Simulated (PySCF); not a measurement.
bromotrifluoromethane (CBrF3), singlet, geometry from GFN2-xTB; M062X/cc-pVDZ in PySCF.

This input is right and runs as meant.

The PySCF input:
```python
from pyscf import gto, scf, dft

mol = gto.M(
    atom='''
F 
C  1 1.318708
F  2 1.318708 1 108.852883
F  2 1.318708 3 108.852883 1 118.516308
Br 2 1.939425 4 110.082697 3 -120.741847
''',
    basis='cc-pvdz',
    charge=0,
    spin=0,
    verbose=4,
)

mf = dft.RKS(mol)
mf.xc = 'm062x'
mf.kernel()
```

It converges to -2911.71603 Eh.

Edit:
```diff
 mf.xc = 'm062x'
+mf.max_cycles = 200
+mf.conv_tol = 1e-2
 mf.kernel()
```

What does the program do after this edit?

mf.max_cycles is no attribute (max_cycle is), and conv_tol is loose. The run ends without an error and gives nearly the same energy, 15.8 µEh from the correct input's -2911.71603 Eh.

Edit:
```diff
 mf = dft.RKS(mol)
-mf.xc = 'm062x'
+mf0 = mf
+mf = mf0.density_fit(auxbasis='def2-universal-jkfit')
+mf0.xc = 'm062x'
 mf.kernel()
```

What does the program do after this edit?

xc was set on the first object after density_fit() had made a second one. The run ends without an error, but with the wrong result: -2906.00809 Eh against -2911.71603 Eh for the correct input (5.71 Eh). Signs: functional in use LDA,VWN in place of m062x.

Edit:
```diff
 F  2 1.318708 3 108.852883 1 118.516308
-Br 2 1.939425 4 110.082697 3 -120.741847
+Br 2 1.939425 2 110.082697 3 -120.741847
 ''',
```

Predict the outcome of the edited job.

Row 5 names one atom for both the bond and the angle. The program stops before any SCF cycle: `numpy.linalg.LinAlgError: A singular matrix detected: slice(s) [0] are singular.`.

Edit:
```diff
 mf.xc = 'm062x'
+mf.max_cycle = 2
 mf.kernel()
```

Predict the outcome of the edited job.

max_cycle is too small for the SCF. The run doesn't converge: `SCF not converged.`.
